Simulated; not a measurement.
Start from `N[CH]([SiH3])[InH2]` and change one element to get `N[CH]([AlH2])[SiH3]`.

PBE0-D4/def2-TZVP geometries, multiplicity 1. Each molecule was computed in one conformer, which needn't be the lowest.

Elements past krypton have def2 core potentials.

```json
{"property": "size of the dipole moment (PBE/def2-TZVPP) / D", "`N[CH]([SiH3])[InH2]`": "1.03"}
{"property": "size of the dipole moment (ωB97M-V/def2-TZVPP) / D", "`N[CH]([SiH3])[InH2]`": "1.08"}
{"property": "HOMO energy (B3LYP/def2-TZVPP) / eV", "`N[CH]([SiH3])[InH2]`": "-5.86"}
{"property": "size of the dipole moment (B3LYP/def2-TZVPP) / D", "`N[CH]([SiH3])[InH2]`": "0.99"}
{"property": "HOMO–LUMO gap (PBE/def2-TZVPP) / eV", "`N[CH]([SiH3])[InH2]`": "2.37"}
{"property": "HOMO energy (PBE/def2-TZVPP) / eV", "`N[CH]([SiH3])[InH2]`": "-4.91"}
```

What does the change do to each property? (Estimate.)

The calculation gave: 
```json
{"property": "size of the dipole moment (PBE/def2-TZVPP) / D", "`N[CH]([AlH2])[SiH3]`": "1.87", "shift": "0.84"}
{"property": "size of the dipole moment (ωB97M-V/def2-TZVPP) / D", "`N[CH]([AlH2])[SiH3]`": "1.86", "shift": "0.78"}
{"property": "HOMO energy (B3LYP/def2-TZVPP) / eV", "`N[CH]([AlH2])[SiH3]`": "-6.70", "shift": "-0.84"}
{"property": "size of the dipole moment (B3LYP/def2-TZVPP) / D", "`N[CH]([AlH2])[SiH3]`": "1.84", "shift": "0.85"}
{"property": "HOMO–LUMO gap (PBE/def2-TZVPP) / eV", "`N[CH]([AlH2])[SiH3]`": "3.28", "shift": "0.91"}
{"property": "HOMO energy (PBE/def2-TZVPP) / eV", "`N[CH]([AlH2])[SiH3]`": "-5.52", "shift": "-0.61"}
```

With PBE0 the HOMO falls by 0.88 eV and the LUMO rises by 0.36 eV, so the gap widens by about 1.24 eV. PBE moves the HOMO by -0.61 eV and ωB97M-V by -1.10 eV. Dipoles are sizes alone; their direction can turn.

Positive LUMOs are unbound, so they and the gaps depend on the basis.

B3LYP here is the variant with VWN-RPA as its local correlation; programs differ in this.

Wall-clock times of runs on species here (12 atoms): PBE0-D4/def2-TZVPP single point (2 runs), 3 to 3.2 s each; B97M-V/def2-TZVPP single point, 9 s; wB97M-V/def2-TZVPP single point (2 runs), 12 to 13 s each; PBE0-D4/def2-TZVP relaxation (2 runs), 38 to 45 s each; PBE0-D4/def2-TZVP vibrational analysis, 2.8 min. They ran on 4 threads of Arm Neoverse V1 or Arm Neoverse V2. The hosts were shared with other jobs. The program was a development build.
